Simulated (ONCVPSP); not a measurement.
Pseudopotential generation for rubidium: ONCV, PBE, scalar-relativistic.

The input file (ONCVPSP 4.0.1):

```
# ATOM AND REFERENCE CONFIGURATION
# atsym  z   nc   nv     iexc    psfile
  Rb 37.00    6    3        4      upf
#
#   n    l    f
    1    0    2.00
    2    0    2.00
    2    1    6.00
    3    0    2.00
    3    1    6.00
    3    2   10.00
    4    0    2.00
    4    1    6.00
    5    0    1.00
#
# PSEUDOPOTENTIAL AND OPTIMIZATION
# lmax
    3
#
#   l,   rc,      ep,       ncon, nbas, qcut
    0    2.45    0.00    4    8    4.10
    1    2.15    0.00    4    8    7.00
    2    2.15    0.02    3    7    3.80
    3    2.05    0.27    3    7    5.40
#
# LOCAL POTENTIAL
# lloc, lpopt,  rc(5),   dvloc0
    4    5    1.55    4.00
#
# VANDERBILT-KLEINMAN-BYLANDER PROJECTORs
# l, nproj, debl
    0    2    0.80
    1    2    0.80
    2    1    3.20
    3    2    3.70
#
# MODEL CORE CHARGE
# icmod, fcfact, rcfact
    3    3.50    1.05
#
# LOG DERIVATIVE ANALYSIS
# epsh1, epsh2, depsh
   -3.00    5.00    0.02
#
# OUTPUT GRID
# rlmax, drl
    6.00    0.01
#
# TEST CONFIGURATIONS
# ncnf
    4
# nvcnf
#   n    l    f
    3
    4    0    2.00
    4    1    6.00
    5    0    0.00
#
    3
    4    0    2.00
    4    1    6.00
    5    0    0.50
#
    4
    4    0    2.00
    4    1    6.00
    5    0    0.00
    5    1    1.00
#
    3
    4    0    2.00
    4    1    5.00
    5    0    1.00
#
```

Command:

```bash
oncvpsp.x < Rb.dat > Rb.out
```

The program printed (shortened: citation, most of the input echo, consistency checks and plot data are left out):

```
ONCVPSP  (Optimized Norm-Conservinng Vanderbilt PSeudopotential)
scalar-relativistic version 4.0.1

#   n    l    f        energy (Ha)
    1    0    2.00    -5.5248264E+02
    2    0    2.00    -7.3801351E+01
    2    1    6.00    -6.5422763E+01
    3    0    2.00    -1.0951336E+01
    3    1    6.00    -8.2640281E+00
    3    2   10.00    -3.8205859E+00
    4    0    2.00    -1.1720689E+00
    4    1    6.00    -5.8667428E-01
    5    0    1.00    -8.2006474E-02

Reference configufation results
  iterations    26
  all-electron total energy (Ha)   -2.98119643D+03

Begin loop to  construct optimized pseudo wave functions
and semi-local pseudopoentials for all angular momenta

Calculating optimized projector #   1

 for l=   0

    Fraction of norm inside rc  0.955011
    Optimizing pswf for qcut=   4.10 a_B^-1,  ecut=   8.39 Ha
    Residual kinetic energy error=  2.74D-05 Ha

    Energy error per electron        Cutoff
         Ha          eV             Ha
         0.01000     0.27211        2.30
         0.00100     0.02721        4.55
         0.00010     0.00272        7.18
         0.00001     0.00027       17.88

Calculating optimized projector #   2

 for l=   0

    Fraction of norm inside rc  0.041805
    Optimizing pswf for qcut=   4.10 a_B^-1,  ecut=   8.39 Ha
    Residual kinetic energy error=  2.36D-05 Ha

    Energy error per electron        Cutoff
         Ha          eV             Ha
         0.01000     0.27211        1.57
         0.00100     0.02721        2.76
         0.00010     0.00272        6.80
         0.00001     0.00027       11.92

   Wellstate for l =  1  n =  5
     eigenvalue =   0.2133
     asymptotic potential =   0.7133
     half-point radius =  5.4176

Calculating optimized projector #   1

 for l=   1

    Fraction of norm inside rc  0.776287
    Optimizing pswf for qcut=   7.00 a_B^-1,  ecut=  24.50 Ha
    Residual kinetic energy error=  1.99D-08 Ha

    Energy error per electron        Cutoff
         Ha          eV             Ha
         0.01000     0.27211        4.80
         0.00100     0.02721       10.70
         0.00010     0.00272       15.50
         0.00001     0.00027       18.67

Calculating optimized projector #   2

 for l=   1

    Fraction of norm inside rc  0.099736
    Optimizing pswf for qcut=   7.00 a_B^-1,  ecut=  24.50 Ha
    Residual kinetic energy error=  2.45D-08 Ha

    Energy error per electron        Cutoff
         Ha          eV             Ha
         0.01000     0.27211        4.15
         0.00100     0.02721        6.72
         0.00010     0.00272       14.85
         0.00001     0.00027       18.57

   Wellstate for l =  2  n =  4
     eigenvalue =   0.0200
     asymptotic potential =   0.5200
     half-point radius = 17.6268

Calculating optimized projector #   1

 for l=   2

    Fraction of norm inside rc  0.086712
    Optimizing pswf for qcut=   3.80 a_B^-1,  ecut=   7.22 Ha
    Residual kinetic energy error=  3.46D-04 Ha

    Energy error per electron        Cutoff
         Ha          eV             Ha
         0.01000     0.27211        3.67
         0.00100     0.02721        6.12
         0.00010     0.00272       12.87
         0.00001     0.00027       39.77

   Wellstate for l =  3  n =  4
     eigenvalue =   0.2700
     asymptotic potential =   0.7700
     half-point radius =  9.1553

   Wellstate for l =  3  n =  6
     eigenvalue =   3.9700
     asymptotic potential =   4.4700
     half-point radius =  3.4534

Calculating optimized projector #   1

 for l=   3

    Fraction of norm inside rc  0.004743
    Optimizing pswf for qcut=   5.39 a_B^-1,  ecut=  14.53 Ha
    Residual kinetic energy error=  1.51D-06 Ha

    Energy error per electron        Cutoff
         Ha          eV             Ha
         0.01000     0.27211        1.06
         0.00100     0.02721        3.77
         0.00010     0.00272        8.07
         0.00001     0.00027       11.78

Calculating optimized projector #   2

 for l=   3

    Fraction of norm inside rc  0.210022
    Optimizing pswf for qcut=   5.39 a_B^-1,  ecut=  14.53 Ha
    Residual kinetic energy error=  4.10D-02 Ha

    Energy error per electron        Cutoff
         Ha          eV             Ha
         0.01000     0.27211       23.22
         0.00100     0.02721       63.46
         0.00010     0.00272      100.04

Construct Vanderbilt / Kleinmman-Bylander projectors

B matrix Hermiticity error, ll=   0
   1   2    4.2649E-05

  Orthonormal projector coefficients  1.7750E+01  1.0150E+00

B matrix Hermiticity error, ll=   1
   1   2    4.7760E-05

  Orthonormal projector coefficients  1.1596E+00 -4.4700E-01

B matrix Hermiticity error, ll=   3
   1   2   -8.9268E-06

  Orthonormal projector coefficients -4.1571E+00 -9.3756E-01

Model core correction analysis
  based on d2Exc/dn_idn_j

d2excae - all-electron derivatives

   -3.124851D-02   -2.650549D-02   -1.579378D-03
   -2.650562D-02   -2.561991D-02   -2.719769D-03
   -1.578225D-03   -2.716011D-03   -3.305254D-02

d2excps - pseudofunction derivatives with no core correction

   -4.089507D-02   -2.836960D-02   -2.257863D-03
   -2.836995D-02   -2.738842D-02   -2.852369D-03
   -2.257474D-03   -2.848631D-03   -3.309410D-02

rms 2nd derivative error    3.400866E-03

rmatch, rhocmatch    0.9926    3.9426

Teter function model core charge with specified parameters

d2excps - pseudofunction derivatives with core correction

   -3.342052D-02   -2.671314D-02   -1.800299D-03
   -2.671330D-02   -2.705667D-02   -2.744521D-03
   -1.799196D-03   -2.740775D-03   -3.306648D-02

rms 2nd derivative error    8.798499E-04

Pseudoatom total energy  -24.403526

Diagnostic tests using Vanderbilt-Kleinman-Bylander pseudopotentials
  1 or more projectors used as specified by nproj input data

   l    rcore       rmatch      e in        delta e   norm test  slope test

   0   2.4642186   2.5390377  -1.1720689   0.0000008   1.0000165   1.0000115
   0   2.4642186   2.5390377  -0.0820065   0.0000005   1.0000198   1.0000162

   1   2.1603477   2.2259406  -0.5866743  -0.0000014   1.0000594   1.0000670
   1   2.1603477   2.2259406   0.2133257   0.0000013   1.0001391   1.0001391

   2   2.1603477   2.2259406   0.0200000  -0.0001173   1.0000148   1.0000148

   3   2.0593958   2.1219235   0.2700000  -0.0000883   0.9999746   0.9999746
   3   2.0593958   2.1219235   3.9700000  -0.0005423   1.0003943   1.0003943

 Testing for bound ghosts
   n   l    E NL Schr. Eq   E Basis Diag.   E Cutoff

   1   0       -1.172068       -1.172063     43.54
   2   0       -0.082006       -0.043894     43.54

   2   1       -0.586676       -0.586572     64.90

 Testing for highly-localized positive-energy ghosts
       l    <radius>/rc     E Basis Diag.   E Cutoff

       0        0.278376        6.859491     43.54  WARNING - GHOST(+)

Test configuration 0

   n   l     f        eae           eps        diff
   1   0  2.0000 -552.48263653
   2   0  2.0000  -73.80135132
   2   1  6.0000  -65.42276314
   3   0  2.0000  -10.95133622
   3   1  6.0000   -8.26402806
   3   2 10.0000   -3.82058588
   4   0  2.0000   -1.17206890   -1.17206815    7.58D-07
   4   1  6.0000   -0.58667428   -0.58667567   -1.39D-06
   5   0  1.0000   -0.08200647   -0.08200600    4.73D-07

    Total energies and differences
      AE_ref= -2.98119643D+03  AE_tst= -2.98119643D+03  dif=  0.00D+00
      PS_ref= -2.44035256D+01  PS_tst= -2.44035256D+01  dif= -5.68D-14
      PSP excitation error=  5.68D-14

Test configuration 1

   n   l     f        eae           eps        diff
   1   0  2.0000 -552.69541296
   2   0  2.0000  -74.01395381
   2   1  6.0000  -65.63535569
   3   0  2.0000  -11.16379316
   3   1  6.0000   -8.47646182
   3   2 10.0000   -4.03298005
   4   0  2.0000   -1.38291274   -1.38337351   -4.61D-04
   4   1  6.0000   -0.79564317   -0.79569661   -5.34D-05

    Total energies and differences
      AE_ref= -2.98119643D+03  AE_tst= -2.98104379D+03  dif=  1.53D-01
      PS_ref= -2.44035256D+01  PS_tst= -2.42508701D+01  dif=  1.53D-01
      PSP excitation error= -1.62D-05

Test configuration 2

   n   l     f        eae           eps        diff
   1   0  2.0000 -552.58119750
   2   0  2.0000  -73.89984079
   2   1  6.0000  -65.52125044
   3   0  2.0000  -11.04976564
   3   1  6.0000   -8.36244902
   3   2 10.0000   -3.91899164
   4   0  2.0000   -1.26989415   -1.27006920   -1.75D-04
   4   1  6.0000   -0.68387366   -0.68389624   -2.26D-05
   5   0  0.5000   -0.15144507   -0.15145316   -8.09D-06

    Total energies and differences
      AE_ref= -2.98119643D+03  AE_tst= -2.98113843D+03  dif=  5.80D-02
      PS_ref= -2.44035256D+01  PS_tst= -2.43455194D+01  dif=  5.80D-02
      PSP excitation error= -4.09D-06

Test configuration 3

   n   l     f        eae           eps        diff
   1   0  2.0000 -552.53605803
   2   0  2.0000  -73.85480499
   2   1  6.0000  -65.47618022
   3   0  2.0000  -11.00483281
   3   1  6.0000   -8.31750768
   3   2 10.0000   -3.87404476
   4   0  2.0000   -1.22503475   -1.22542181   -3.87D-04
   4   1  6.0000   -0.63853642   -0.63858836   -5.19D-05
   5   1  1.0000   -0.04943380   -0.04943485   -1.05D-06

    Total energies and differences
      AE_ref= -2.98119643D+03  AE_tst= -2.98114058D+03  dif=  5.59D-02
      PS_ref= -2.44035256D+01  PS_tst= -2.43476600D+01  dif=  5.59D-02
      PSP excitation error= -7.94D-06

Test configuration 4

   n   l     f        eae           eps        diff
   1   0  2.0000 -552.95709456
   2   0  2.0000  -74.26964827
   2   1  6.0000  -65.89190292
   3   0  2.0000  -11.41407606
   3   1  6.0000   -8.72663289
   3   2 10.0000   -4.28259674
   4   0  2.0000   -1.58551016   -1.58862471   -3.11D-03
   4   1  5.0000   -0.97796556   -0.97815213   -1.87D-04
   5   0  1.0000   -0.29663479   -0.29668487   -5.01D-05

    Total energies and differences
      AE_ref= -2.98119643D+03  AE_tst= -2.98041955D+03  dif=  7.77D-01
      PS_ref= -2.44035256D+01  PS_tst= -2.36263954D+01  dif=  7.77D-01
      PSP excitation error= -2.47D-04
```

The run took about 5.3 s on one core of a shared server CPU.
